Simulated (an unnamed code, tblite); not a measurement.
Forces on `Fc1cc(-c2sc(C(F)(F)F)cc2F)sc1-c1cc(F)c(-c2cc(F)c(C(F)(F)F)s2)s1` at its PBE-D4/def2-SVP geometry. Charge 0, multiplicity 1.

The xTB rows come from tblite. Single mean-field runs in def2-TZVP are fitted with def2-universal-jkfit.

GFN2-xTB (tblite), largest force 0.77 eV/Å:

```xyz
36
positions Å, forces eV/Å
F    -0.497    3.266   -1.988   -0.055   -0.056    0.150
C    -0.801    2.620   -0.854   -0.124   -0.314    0.512
C    -1.604    3.199    0.151    0.003   -0.164    0.140
C    -1.782    2.342    1.237    0.051    0.208   -0.266
C    -2.530    2.581    2.443   -0.076   -0.164    0.195
S    -3.388    4.081    2.715    0.085   -0.346    0.222
C    -3.960    3.540    4.266    0.335   -0.511    0.008
C    -4.775    4.450    5.134    0.055   -0.206   -0.213
F    -4.014    5.402    5.728   -0.420   -0.322   -0.139
F    -5.724    5.098    4.417    0.314   -0.212    0.509
F    -5.386    3.749    6.114    0.160    0.501   -0.360
C    -3.525    2.265    4.578   -0.019    0.230   -0.105
C    -2.720    1.737    3.540   -0.141    0.456   -0.216
F    -2.178    0.512    3.589   -0.098    0.180    0.042
S    -0.943    0.821    0.984   -0.027    0.416   -0.296
C    -0.343    1.326   -0.582   -0.082    0.286   -0.085
C     0.490    0.489   -1.400    0.151    0.101   -0.345
C     1.026    0.766   -2.660   -0.082   -0.145    0.283
C     1.802   -0.307   -3.146   -0.236   -0.027    0.479
F     2.411   -0.262   -4.339   -0.096    0.017    0.161
C     1.890   -1.421   -2.306   -0.002    0.262   -0.199
C     2.600   -2.654   -2.528    0.250   -0.085   -0.423
C     3.424   -2.992   -3.603   -0.261    0.063    0.339
C     3.941   -4.304   -3.472   -0.275    0.183    0.344
F     4.765   -4.840   -4.374   -0.147    0.092    0.163
C     3.527   -4.979   -2.332    0.084    0.576   -0.360
C     3.935   -6.340   -1.870   -0.158    0.098   -0.055
F     5.200   -6.361   -1.381   -0.526   -0.118   -0.140
F     3.115   -6.773   -0.879    0.518    0.006   -0.496
F     3.889   -7.240   -2.877    0.027    0.221    0.573
S     2.474   -3.974   -1.383    0.226    0.068   -0.347
S     0.972   -1.106   -0.848    0.088    0.198   -0.409
H    -2.030    4.207    0.075    0.283   -0.714    0.087
H    -3.771    1.732    5.504    0.183    0.347   -0.636
H     0.864    1.701   -3.206    0.132   -0.640    0.330
H     3.647   -2.328   -4.445   -0.121   -0.486    0.552
```

PBE-D4/def2-TZVP (unnamed code), largest force 0.73 eV/Å:

```
F 0.030 0.113 -0.152
C -0.141 -0.384 0.597
C 0.021 -0.060 0.015
C 0.037 0.045 -0.114
C -0.016 -0.074 0.078
S 0.062 -0.381 0.241
C 0.158 -0.207 -0.083
C 0.240 -0.357 -0.286
F 0.104 0.191 0.134
F -0.187 0.133 -0.061
F -0.121 -0.039 0.156
C -0.006 0.063 -0.035
C -0.248 0.673 -0.128
F 0.059 -0.198 0.060
S -0.018 0.384 -0.296
C -0.022 0.099 -0.044
C 0.063 -0.023 -0.088
C -0.006 -0.042 0.048
C -0.297 -0.095 0.647
F 0.074 0.030 -0.176
C 0.008 0.093 -0.089
C 0.064 -0.097 -0.053
C -0.016 -0.007 0.040
C -0.438 0.236 0.506
F 0.130 -0.075 -0.139
C 0.021 0.199 -0.109
C -0.177 0.406 -0.162
F 0.219 -0.041 0.099
F -0.075 -0.128 0.141
F -0.006 -0.184 -0.111
S 0.217 0.082 -0.405
S 0.085 0.237 -0.387
H 0.115 -0.282 0.030
H 0.069 0.159 -0.258
H 0.054 -0.269 0.144
H -0.055 -0.200 0.237
```

r2SCAN-D4/def2-TZVP (unnamed code), largest force 0.73 eV/Å:

```
F -0.058 -0.104 0.203
C -0.106 -0.438 0.581
C 0.032 -0.088 0.019
C 0.075 0.080 -0.217
C -0.037 -0.169 0.198
S 0.069 -0.581 0.410
C 0.207 -0.329 -0.076
C 0.107 -0.212 -0.147
F -0.257 -0.193 -0.103
F 0.220 -0.123 0.273
F 0.138 0.282 -0.254
C -0.029 0.134 -0.051
C -0.206 0.673 -0.208
F -0.109 0.191 0.033
S -0.046 0.591 -0.421
C -0.064 0.244 -0.091
C 0.124 -0.025 -0.194
C -0.006 -0.054 0.060
C -0.273 -0.156 0.659
F -0.114 0.000 0.205
C 0.008 0.214 -0.196
C 0.140 -0.164 -0.132
C -0.028 -0.005 0.055
C -0.433 0.142 0.566
F -0.140 0.086 0.167
C 0.077 0.244 -0.237
C -0.111 0.199 -0.099
F -0.313 -0.083 -0.100
F 0.294 0.040 -0.281
F 0.038 0.177 0.333
S 0.357 0.097 -0.627
S 0.125 0.373 -0.596
H 0.207 -0.500 0.047
H 0.122 0.274 -0.458
H 0.091 -0.474 0.260
H -0.102 -0.348 0.419
```

Wall times with 36 atoms in the input: PBE-D4/def2-TZVP single point in the unnamed code, 9.5 s on one NVIDIA H100 GPU, with 2 threads; r2SCAN-D4/def2-TZVP single point in the unnamed code, 10 s on one NVIDIA H100 GPU, with 2 threads. They ran on 2 threads of AMD EPYC 7R13, plus one NVIDIA H100 GPU. Each time covers all that its run computed. The hosts and some GPUs were shared, and the unnamed code was a development build.
